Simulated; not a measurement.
Reaction (redistribution): `[CH3][SnH]([OH])[F]` + `N[SiH2][GeH2][SH]` → `[NH2][SnH]([OH])[F]` + `C[SiH2][GeH2][SH]`

Computed with an electronic-structure code on PBE0-D4/def2-TZVP structures; ΔE is electronic, products minus reactants. CBS: MP2 limit from def2 TZ/QZ plus the TZ coupled-cluster correction, frozen cores. DFT in def2-TZVPP. B3LYP here is the variant with VWN-RPA as its local correlation; programs differ in this. def2 core potentials past Kr. For Ge, Sn outer-core shells are correlated without core-valence functions, which leaves a few kJ/mol of doubt a bond. Scalar relativity is left out up to krypton. One conformer a species, not always the lowest.

| level | ΔE (kJ/mol) | difference from CCSD(T)/CBS |
| --- | --- | --- |
| PBE-D4 | 21.6 | -4.9 |
| r2SCAN-D4 | 23.7 | -2.8 |
| PBE0-D4 | 23.9 | -2.6 |
| B3LYP-D4 | 26.9 | 0.4 |
| ωB97X-V | 24.4 | -2.1 |
| ωB97M-V | 25.9 | -0.6 |
| B2PLYP | 27.4 | 0.9 |
| PBE | 23.0 | -3.5 |
| r2SCAN | 24.1 | -2.4 |
| PBE0 | 25.2 | -1.3 |
| B3LYP | 29.0 | 2.5 |
| HF/def2-TZVPP | 31.3 | 4.8 |
| MP2/def2-TZVPP | 26.3 | -0.2 |
| SCS-MP2/def2-TZVPP | 26.8 | 0.3 |
| CCSD/def2-TZVPP | 26.8 | 0.3 |
| CCSD(T)/def2-TZVPP | 25.0 | -1.5 |
| HF/def2-QZVPP | 32.1 | 5.6 |
| MP2/def2-QZVPP | 27.4 | 0.9 |
| SCS-MP2/def2-QZVPP | 27.8 | 1.3 |
| HF/CBS(def2) | 32.2 | 5.7 |
| MP2/CBS(def2) | 27.8 | 1.3 |
| CCSD/CBS(def2) | 28.2 | 1.7 |
| CCSD(T)/CBS | 26.5 | 0 |

Largest T1 diagnostic among the species: 0.014.

In def2-TZVPP, CCSD(T) changes the Hartree–Fock value by −6.3 kJ/mol (the triples alone add −1.8 kJ/mol) and MP2 changes it by −5.0 kJ/mol.

CCSD(T)/CBS has its own doubt, a few kJ/mol and more with outer-core shells, so smaller differences from it don't rank the levels.

Wall-clock times of runs on species here (8 to 12 atoms): PBE-D4/def2-TZVPP single point (4 runs), 1.5 to 3.4 s each; r2SCAN-D4/def2-TZVPP single point (4 runs), 2.3 to 7 s each; MP2/def2-QZVPP single point (4 runs), 9.5 to 37 s each; CCSD(T)/def2-TZVPP single point (4 runs), 46 s to 5.3 min each. They ran on 2 to 4 threads of various Arm Neoverse and Intel Xeon processors (where recorded). Some hosts were shared, so the times are rough. The program was a development build.
